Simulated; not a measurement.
The gradient vanishes at this geometry of BI3.

```xyz
4

B     -0.0002     0.0000    -0.0004
I      1.9968    -0.3091    -0.6136
I     -0.7109    -0.9022     1.7719
I     -1.2857     1.2114    -1.1578
```
Charge 0, spin multiplicity 1.

A frequency calculation with PBE0/def2-TZVP with def2 ECPs, unrestricted follows. What does it show?

Minimum. Modes (cm⁻¹): 102, 102, 196, 322, 724, 724. No other multiplicity that converged ends lower. At this point <S²> = 0.00. Spin–orbit coupling is left out, which matters for heavy atoms.
